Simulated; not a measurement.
Fe II, 25 electrons, occupied as [Ar] 3d6 4s1 (the NIST ground configuration).

Method: Dirac Kohn-Sham, exchange-only LDA, spin-unpolarised, spherical densities, point nucleus; open shells are shared between the two j in proportion to 2j + 1; computed with a radial shooting solver on a logarithmic mesh with Libxc functionals.

Energy parts (hartree):
total: -1267.72253
kinetic: 1286.29709
electron-nucleus: -3032.44109
Hartree: 529.28493
exchange: -50.86346

Orbitals (lengths in bohr, moments of r in powers of bohr):
orbital  occ.  eigenvalue (hartree)      <r>  small-component weight
1s1/2       2             -256.8039  0.05855                8.72e-03
2s1/2       2             -30.29455   0.2674                1.60e-03
2p1/2       2             -26.19355   0.2338                1.58e-03
2p3/2       4             -25.73619   0.2368                1.56e-03
3s1/2       2              -3.69567   0.8128                3.49e-04
3p1/2       2              -2.50065   0.8532                3.09e-04
3p3/2       4              -2.44369   0.8628                3.04e-04
3d3/2     2.4              -0.54843    1.118                1.91e-04
3d5/2     3.6              -0.54277    1.124                1.89e-04
4s1/2       1              -0.42572    2.729                3.81e-05
4p1/2       0              -0.24715    3.472                2.37e-05
4p3/2       0              -0.24419    3.504                2.33e-05
5s1/2       0              -0.11033    7.293                8.01e-06

The highest occupied level is 4s1/2 at -11.584 eV. The density falls to 0.001 e/bohr^3 at r = 3.90 bohr.

The calculation behind this needed 0.12 s (wall time) on one thread (processor not recorded).
